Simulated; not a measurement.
Nudged elastic band run: CH₄GeO₄

The input (input.yaml):

```yaml
crystal:
  periodic: [false, false, false]
  atoms:
    - { symbol: O, position_ang: [0.247276, -2.271909, -0.44982] }
    - { symbol: C, position_ang: [1.094477, -1.594598, 0.064983] }
    - { symbol: O, position_ang: [1.009041, -0.283023, 0.232501] }
    - { symbol: Ge, position_ang: [-0.515714, 0.518349, -0.405913] }
    - { symbol: O, position_ang: [-1.880469, 0.183308, 0.639467] }
    - { symbol: O, position_ang: [-0.060098, 2.207614, -0.203953] }
    - { symbol: H, position_ang: [2.054419, -1.991683, 0.460255] }
    - { symbol: H, position_ang: [-0.829161, 0.12007, -1.836096] }
    - { symbol: H, position_ang: [-1.891063, 0.75683, 1.414949] }
    - { symbol: H, position_ang: [0.854292, 2.303942, 0.086527] }
basis:
  gaussian: { orbitals: def2-SVP }
hamiltonian:
  xc: pbe0
neb:
  order_check: false
  images: 7
  f_tol: 0.05
  max_iterations: 41
  max_displacement: 0.02
  optimiser: fire
  final_atoms:
    - { symbol: O, position_ang: [0.89225707, -0.60015884, 1.30911157] }
    - { symbol: C, position_ang: [1.05417368, -1.24083772, 0.29300808] }
    - { symbol: O, position_ang: [0.47332483, -0.96884727, -0.84859807] }
    - { symbol: Ge, position_ang: [-0.63435352, 0.51718611, -0.74819831] }
    - { symbol: O, position_ang: [-1.8941446, 0.13546145, 0.41001499] }
    - { symbol: O, position_ang: [0.3817083, 1.87925185, -0.31634612] }
    - { symbol: H, position_ang: [1.7177997, -2.12850685, 0.23420879] }
    - { symbol: H, position_ang: [-1.22042432, 0.70311874, -2.13342661] }
    - { symbol: H, position_ang: [-1.50690613, -0.06093884, 1.27369172] }
    - { symbol: H, position_ang: [0.81956499, 1.71317136, 0.52943397] }
  initial_path:
    images:
      - { positions_ang: [[0.247276, -2.271909, -0.44982], [1.094477, -1.594598, 0.064983], [1.009041, -0.283023, 0.232501], [-0.515714, 0.518349, -0.405913], [-1.880469, 0.183308, 0.639467], [-0.060098, 2.207614, -0.203953], [2.054419, -1.991683, 0.460255], [-0.829161, 0.12007, -1.836096], [-1.891063, 0.75683, 1.414949], [0.854292, 2.303942, 0.086527]] }
      - { positions_ang: [[0.52545518, -2.15290164, -0.6461498], [1.13396185, -1.60861971, 0.04632582], [0.85912266, -0.38594922, 0.31704377], [-0.53586784, 0.49531034, -0.37693321], [-1.9347894, 0.33146364, 0.65832655], [0.00545114, 2.14950145, -0.31564798], [2.00745015, -2.06962926, 0.50463325], [-0.89471276, 0.03746518, -1.78337241], [-1.84590985, 0.84883681, 1.46804236], [0.76283887, 2.30342241, 0.13063164]] }
      - { positions_ang: [[0.80363436, -2.03389428, -0.8424796], [1.1734467, -1.62264142, 0.02766864], [0.70920431, -0.48887545, 0.40158653], [-0.55602168, 0.47227167, -0.34795341], [-1.98910981, 0.47961929, 0.67718611], [0.07100028, 2.0913889, -0.42734296], [1.9604813, -2.14757551, 0.54901149], [-0.96026451, -0.04513964, -1.73064881], [-1.80075669, 0.94084361, 1.52113572], [0.67138575, 2.30290282, 0.17473629]] }
      - { positions_ang: [[1.08181353, -1.91488692, -1.0388094], [1.21293155, -1.63666313, 0.00901146], [0.55928597, -0.59180167, 0.4861293], [-0.57617551, 0.44923301, -0.31897362], [-2.04343021, 0.62777493, 0.69604566], [0.13654942, 2.03327636, -0.53903794], [1.91351245, -2.22552177, 0.59338974], [-1.02581627, -0.12774446, -1.67792522], [-1.75560354, 1.03285042, 1.57422908], [0.57993262, 2.30238323, 0.21884093]] }
      - { positions_ang: [[1.35999271, -1.79587957, -1.2351392], [1.2524164, -1.65068484, -0.00964571], [0.40936762, -0.69472789, 0.57067207], [-0.59632935, 0.42619434, -0.28999382], [-2.09775061, 0.77593058, 0.71490521], [0.20209856, 1.97516381, -0.65073292], [1.8665436, -2.30346802, 0.63776798], [-1.09136803, -0.21034928, -1.62520163], [-1.71045039, 1.12485723, 1.62732244], [0.48847949, 2.30186364, 0.26294557]] }
      - { positions_ang: [[1.2430588, -1.49694939, -0.59907651], [1.20285572, -1.54822306, 0.06601773], [0.42535692, -0.76325774, 0.21585453], [-0.60583539, 0.44894228, -0.40454494], [-2.04684911, 0.6158133, 0.63868266], [0.247001, 1.95118582, -0.56713622], [1.82935762, -2.25972773, 0.53687818], [-1.1236321, 0.01801773, -1.75225787], [-1.65956432, 0.82840821, 1.53891476], [0.57125087, 2.15469057, 0.32956767]] }
      - { positions_ang: [[1.12612489, -1.1980192, 0.03698618], [1.15329504, -1.44576128, 0.14168118], [0.44134622, -0.83178758, -0.138963], [-0.61534143, 0.47169023, -0.51909607], [-1.99594761, 0.45569602, 0.5624601], [0.29190343, 1.92720783, -0.48353952], [1.79217165, -2.21598743, 0.43598839], [-1.15589618, 0.24638473, -1.87931412], [-1.60867826, 0.53195919, 1.45050708], [0.65402224, 2.0075175, 0.39618977]] }
      - { positions_ang: [[1.00919098, -0.89908902, 0.67304887], [1.10373436, -1.3432995, 0.21734463], [0.45733553, -0.90031742, -0.49378054], [-0.62484748, 0.49443817, -0.63364719], [-1.94504611, 0.29557874, 0.48623755], [0.33680587, 1.90322984, -0.39994282], [1.75498567, -2.17224714, 0.33509859], [-1.18816025, 0.47475173, -2.00637037], [-1.5577922, 0.23551018, 1.3620994], [0.73679362, 1.86034443, 0.46281187]] }
      - { positions_ang: [[0.89225707, -0.60015884, 1.30911157], [1.05417368, -1.24083772, 0.29300808], [0.47332483, -0.96884727, -0.84859807], [-0.63435352, 0.51718611, -0.74819831], [-1.8941446, 0.13546145, 0.41001499], [0.3817083, 1.87925185, -0.31634612], [1.7177997, -2.12850685, 0.23420879], [-1.22042432, 0.70311874, -2.13342661], [-1.50690613, -0.06093884, 1.27369172], [0.81956499, 1.71317136, 0.52943397]] }
```

Run as:

```bash
$ dft run input.yaml --threads 2 --pin off --max-ram 3072MiB --backend cpu --events-out ev --progress --plain --runs-dir out
```

Output, in part (warnings, iteration lines):

```
NEB end point (image 0): max|allowed force component| = 2.690e-3 eV/Å (the criterion of neb.relax_end_points is 1.000e-2)
NEB end point (image 8): max|allowed force component| = 1.305e-2 eV/Å (the criterion of neb.relax_end_points is 1.000e-2)
NEB iter   1: max|band force component| = 4.946e3 eV/Å  barrier→ = 772.4595 eV  barrier← = 772.6486 eV  Δτ_max = 0.0200 Å  (289 SCF iters)
NEB iter   2: max|band force component| = 3.341e3 eV/Å  barrier→ = 599.3425 eV  barrier← = 599.5316 eV  Δτ_max = 0.0200 Å  (197 SCF iters)
NEB iter   3: max|band force component| = 2.413e3 eV/Å  barrier→ = 480.4574 eV  barrier← = 480.6465 eV  Δτ_max = 0.0200 Å  (198 SCF iters)
NEB iter   4: max|band force component| = 1.880e3 eV/Å  barrier→ = 392.6173 eV  barrier← = 392.8065 eV  Δτ_max = 0.0200 Å  (198 SCF iters)
NEB iter   5: max|band force component| = 1.515e3 eV/Å  barrier→ = 323.3919 eV  barrier← = 323.5810 eV  Δτ_max = 0.0200 Å  (199 SCF iters)
NEB iter   6: max|band force component| = 1.218e3 eV/Å  barrier→ = 268.0900 eV  barrier← = 268.2792 eV  Δτ_max = 0.0200 Å  (194 SCF iters)
NEB iter   7: max|band force component| = 9.759e2 eV/Å  barrier→ = 223.9461 eV  barrier← = 224.1352 eV  Δτ_max = 0.0200 Å  (193 SCF iters)
NEB iter   8: max|band force component| = 7.830e2 eV/Å  barrier→ = 188.5006 eV  barrier← = 188.6898 eV  Δτ_max = 0.0200 Å  (193 SCF iters)
NEB iter   9: max|band force component| = 6.297e2 eV/Å  barrier→ = 159.6856 eV  barrier← = 159.8748 eV  Δτ_max = 0.0200 Å  (190 SCF iters)
NEB iter  10: max|band force component| = 5.073e2 eV/Å  barrier→ = 135.8918 eV  barrier← = 136.0809 eV  Δτ_max = 0.0200 Å  (195 SCF iters)
NEB iter  11: max|band force component| = 4.090e2 eV/Å  barrier→ = 115.9340 eV  barrier← = 116.1231 eV  Δτ_max = 0.0200 Å  (195 SCF iters)
NEB iter  12: max|band force component| = 3.294e2 eV/Å  barrier→ = 98.9751 eV  barrier← = 99.1642 eV  Δτ_max = 0.0200 Å  (199 SCF iters)
NEB iter  13: max|band force component| = 2.647e2 eV/Å  barrier→ = 84.4426 eV  barrier← = 84.6318 eV  Δτ_max = 0.0200 Å  (201 SCF iters)
NEB iter  14: max|band force component| = 2.119e2 eV/Å  barrier→ = 71.9521 eV  barrier← = 72.1412 eV  Δτ_max = 0.0200 Å  (201 SCF iters)
NEB iter  15: max|band force component| = 1.687e2 eV/Å  barrier→ = 61.2401 eV  barrier← = 61.4293 eV  Δτ_max = 0.0200 Å  (199 SCF iters)
NEB iter  16: max|band force component| = 1.340e2 eV/Å  barrier→ = 52.2706 eV  barrier← = 52.4597 eV  Δτ_max = 0.0200 Å  (210 SCF iters)
NEB iter  17: max|band force component| = 1.065e2 eV/Å  barrier→ = 44.9205 eV  barrier← = 45.1097 eV  Δτ_max = 0.0200 Å  (210 SCF iters)
NEB iter  18: max|band force component| = 8.588e1 eV/Å  barrier→ = 38.8939 eV  barrier← = 39.0830 eV  Δτ_max = 0.0200 Å  (211 SCF iters)
NEB iter  19: max|band force component| = 7.092e1 eV/Å  barrier→ = 33.9436 eV  barrier← = 34.1328 eV  Δτ_max = 0.0200 Å  (221 SCF iters)
NEB iter  20: max|band force component| = 5.798e1 eV/Å  barrier→ = 29.8620 eV  barrier← = 30.0511 eV  Δτ_max = 0.0200 Å  (219 SCF iters)
NEB iter  21: max|band force component| = 4.688e1 eV/Å  barrier→ = 26.4740 eV  barrier← = 26.6632 eV  Δτ_max = 0.0200 Å  (229 SCF iters)
NEB iter  22: max|band force component| = 3.742e1 eV/Å  barrier→ = 23.6338 eV  barrier← = 23.8229 eV  Δτ_max = 0.0200 Å  (227 SCF iters)
NEB iter  23: max|band force component| = 2.941e1 eV/Å  barrier→ = 21.2212 eV  barrier← = 21.4104 eV  Δτ_max = 0.0200 Å  (226 SCF iters)
NEB iter  24: max|band force component| = 2.279e1 eV/Å  barrier→ = 19.1718 eV  barrier← = 19.3609 eV  Δτ_max = 0.0200 Å  (224 SCF iters)
NEB iter  25: max|band force component| = 2.050e1 eV/Å  barrier→ = 17.5612 eV  barrier← = 17.7503 eV  Δτ_max = 0.0200 Å  (225 SCF iters)
NEB iter  26: max|band force component| = 1.877e1 eV/Å  barrier→ = 16.2611 eV  barrier← = 16.4503 eV  Δτ_max = 0.0200 Å  (227 SCF iters)
NEB iter  27: max|band force component| = 1.710e1 eV/Å  barrier→ = 15.1879 eV  barrier← = 15.3770 eV  Δτ_max = 0.0200 Å  (232 SCF iters)
NEB iter  28: max|band force component| = 1.552e1 eV/Å  barrier→ = 14.2849 eV  barrier← = 14.4740 eV  Δτ_max = 0.0200 Å  (233 SCF iters)
NEB iter  29: max|band force component| = 1.403e1 eV/Å  barrier→ = 13.5125 eV  barrier← = 13.7016 eV  Δτ_max = 0.0200 Å  (232 SCF iters)
NEB iter  30: max|band force component| = 1.265e1 eV/Å  barrier→ = 12.8424 eV  barrier← = 13.0315 eV  Δτ_max = 0.0200 Å  (234 SCF iters)
NEB iter  31: max|band force component| = 1.136e1 eV/Å  barrier→ = 12.2537 eV  barrier← = 12.4428 eV  Δτ_max = 0.0200 Å  (234 SCF iters)
NEB iter  32: max|band force component| = 1.018e1 eV/Å  barrier→ = 11.7305 eV  barrier← = 11.9196 eV  Δτ_max = 0.0200 Å  (233 SCF iters)
NEB iter  33: max|band force component| = 9.097e0 eV/Å  barrier→ = 11.2605 eV  barrier← = 11.4496 eV  Δτ_max = 0.0200 Å  (233 SCF iters)
NEB iter  34: max|band force component| = 8.102e0 eV/Å  barrier→ = 10.8337 eV  barrier← = 11.0228 eV  Δτ_max = 0.0200 Å  (232 SCF iters)
NEB iter  35: max|band force component| = 7.194e0 eV/Å  barrier→ = 10.4420 eV  barrier← = 10.6311 eV  Δτ_max = 0.0200 Å  (233 SCF iters)
NEB iter  36: max|band force component| = 6.368e0 eV/Å  barrier→ = 10.0787 eV  barrier← = 10.2678 eV  Δτ_max = 0.0200 Å  (231 SCF iters)
NEB iter  37: max|band force component| = 5.620e0 eV/Å  barrier→ = 9.7388 eV  barrier← = 9.9280 eV  Δτ_max = 0.0200 Å  (224 SCF iters)
NEB iter  38: max|band force component| = 4.946e0 eV/Å  barrier→ = 9.4185 eV  barrier← = 9.6077 eV  Δτ_max = 0.0200 Å  (226 SCF iters)
NEB iter  39: max|band force component| = 4.341e0 eV/Å  barrier→ = 9.1155 eV  barrier← = 9.3046 eV  Δτ_max = 0.0200 Å  (226 SCF iters)
NEB iter  40: max|band force component| = 3.813e0 eV/Å  barrier→ = 8.8341 eV  barrier← = 9.0232 eV  Δτ_max = 0.0200 Å  (226 SCF iters)
NEB iter  41: max|band force component| = 3.434e0 eV/Å  barrier→ = 8.5740 eV  barrier← = 8.7631 eV  Δτ_max = 0.0200 Å  (219 SCF iters)
Error: NEB band did not converge after 41 iterations: max|band force component| = 3.43e0 eV/Å (threshold 5.0e-2); raise `neb.max_iterations` in a new run, which can start from the last band evaluated (`neb.initial_path`, with `crystal.atoms` and `neb.final_atoms` set to its first and last images), …
```

The run ended unconverged. The band didn't meet its force threshold, so its energies are provisional: the largest band force was still 3.43 eV/Å, and over the last iterations the top moved between 8.57 and 9.12 eV.

Final band (atoms are numbered from 1 in the order of the input):

| image | path coordinate (Å) | energy (kcal/mol) | angle C2–O3–Ge4 (°) |
| --- | --- | --- | --- |
| 0 | 0.00 | 0.0 | 116 |
| 1 | 0.53 | 1.4 | 119 |
| 2 | 1.07 | 3.1 | 121 |
| 3 | 1.59 | 3.5 | 123 |
| 4 | 2.10 | 4.4 | 124 |
| 5 | 3.06 | 65.5 | 141 |
| 6 | 4.25 | 197.7 | 167 |
| 7 | 5.44 | 53.7 | 130 |
| 8 | 6.50 | -4.4 | 113 |

The run took 19 min on 2 threads of Arm Neoverse V1, with other jobs on the host, peak memory 0.33 GiB.
